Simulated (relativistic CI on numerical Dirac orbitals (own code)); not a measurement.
## Inner-shell lines of Mc103+

These numbers are calculated, not measured: Dirac-Coulomb-Breit CI, KLI orbitals optimised for each configuration, model QED, valence Slater integrals scaled by 0.9 (own radial code, finite nucleus).

CI space (outside the closed core 2s2 2p6): 1s2 3s2, 1s 3s2 3p, 1s 3s2 4p, 1s 3s 3p 4p, 1s2 3s 3p, 1s 3s 3p2. Levels of other configurations are missing.

The table holds the strongest lines. The upper levels have an inner-shell vacancy. Auger decay, open to those above the ionisation limit, is not computed, and radiative decays to configurations outside the model are missing too. Absolute energies can be off by a few tenths of a per cent, and at this charge the scaling can make term splittings too narrow, so close lines can change order. LS names give the leading component, which can be well under half, for lower levels too. Brackets number the levels in order of energy.

```csv
λ (Å),Upper,Lower,A (s⁻¹),gA (s⁻¹)
0.0632398,1s 3s 3p2 5P_1 [8],1s2 3s 3p 3P°_1 [3],1.20e+16,3.61e+16
0.0632213,1s 3s2 3p 3P°_1 [6],1s2 3s2 1S_0 [1],1.23e+16,3.69e+16
0.0632126,1s 3s 3p2 3D_3 [12],1s2 3s 3p 3P°_2 [4],1.21e+16,8.49e+16
0.0632125,1s 3s 3p2 3D_2 [15],1s2 3s 3p 1P°_1 [5],8.24e+15,4.12e+16
0.0632124,1s 3s 3p2 5P_2 [13],1s2 3s 3p 3P°_2 [4],9.08e+15,4.54e+16
0.0632059,1s 3s 3p2 3D_1 [17],1s2 3s 3p 1P°_1 [5],1.01e+16,3.04e+16
0.0632015,1s 3s 3p2 3P_1 [14],1s2 3s 3p 3P°_2 [4],9.24e+15,2.77e+16
0.0620815,1s 3s 3p2 3P_1 [14],1s2 3s 3p 3P°_1 [3],1.24e+16,3.72e+16
0.0620734,1s 3s 3p2 3D_2 [15],1s2 3s 3p 3P°_1 [3],1.39e+16,6.93e+16
0.0620729,1s 3s 3p2 3P_1 [14],1s2 3s 3p 3P°_0 [2],1.44e+16,4.33e+16
0.0620705,1s 3s 3p2 3P_0 [16],1s2 3s 3p 3P°_1 [3],2.81e+16,2.81e+16
0.062067,1s 3s 3p2 3D_1 [17],1s2 3s 3p 3P°_1 [3],1.13e+16,3.39e+16
0.0620584,1s 3s 3p2 3D_1 [17],1s2 3s 3p 3P°_0 [2],1.39e+16,4.16e+16
0.0620487,1s 3s 3p2 5P_3 [20],1s2 3s 3p 3P°_2 [4],7.29e+15,5.10e+16
0.0620473,1s 3s2 3p 1P°_1 [11],1s2 3s2 1S_0 [1],2.85e+16,8.55e+16
0.0620404,1s 3s 3p2 1D_2 [18],1s2 3s 3p 3P°_1 [3],1.10e+16,5.48e+16
0.0620358,1s 3s 3p2 1P_1 [23],1s2 3s 3p 1P°_1 [5],3.58e+16,1.07e+17
0.0620316,1s 3s 3p2 3P_2 [21],1s2 3s 3p 3P°_2 [4],3.53e+16,1.77e+17
0.0620252,1s 3s 3p2 3S_1 [22],1s2 3s 3p 3P°_2 [4],1.77e+16,5.32e+16
0.0620171,1s 3s 3p2 3P_2 [24],1s2 3s 3p 1P°_1 [5],9.98e+15,4.99e+16
0.062008,1s 3s 3p2 1S_0 [25],1s2 3s 3p 1P°_1 [5],2.11e+16,2.11e+16
0.0601263,1s 3s 3p 4p 3D_2 [28],1s2 3s 3p 3P°_1 [3],4.19e+15,2.09e+16
0.0600812,1s 3s 3p 4p 3D_3 [44],1s2 3s 3p 3P°_2 [4],4.25e+15,2.98e+16
0.0596929,1s 3s 3p 4p 3P_2 [37],1s2 3s 3p 3P°_1 [3],4.41e+15,2.20e+16
0.0596911,1s 3s 3p 4p 3S_1 [38],1s2 3s 3p 3P°_1 [3],9.21e+15,2.76e+16
0.0596783,1s 3s 3p 4p 3D_1 [41],1s2 3s 3p 3P°_0 [2],1.12e+16,3.37e+16
0.0596559,1s 3s2 4p 1P°_1 [35],1s2 3s2 1S_0 [1],1.19e+16,3.56e+16
0.0596531,1s 3s 3p 4p 3P_2 [53],1s2 3s 3p 3P°_2 [4],6.08e+15,3.04e+16
0.0596517,1s 3s 3p 4p 3D_2 [42],1s2 3s 3p 3P°_1 [3],5.96e+15,2.98e+16
0.0596513,1s 3s 3p 4p 5P_3 [54],1s2 3s 3p 3P°_2 [4],5.40e+15,3.78e+16
0.0596485,1s 3s 3p 4p 3P_1 [55],1s2 3s 3p 3P°_2 [4],1.09e+16,3.26e+16
0.0596474,1s 3s 3p 4p 3D_2 [60],1s2 3s 3p 1P°_1 [5],5.74e+15,2.87e+16
0.0596417,1s 3s 3p 4p 3D_3 [56],1s2 3s 3p 3P°_2 [4],3.33e+15,2.33e+16
0.0596387,1s 3s 3p 4p 3P_2 [58],1s2 3s 3p 3P°_2 [4],4.27e+15,2.13e+16
0.0596127,1s 3s 3p 4p 3D_3 [62],1s2 3s 3p 3P°_2 [4],3.09e+15,2.17e+16
```

The run behind this needed 0.34 s on one thread (processor not recorded).
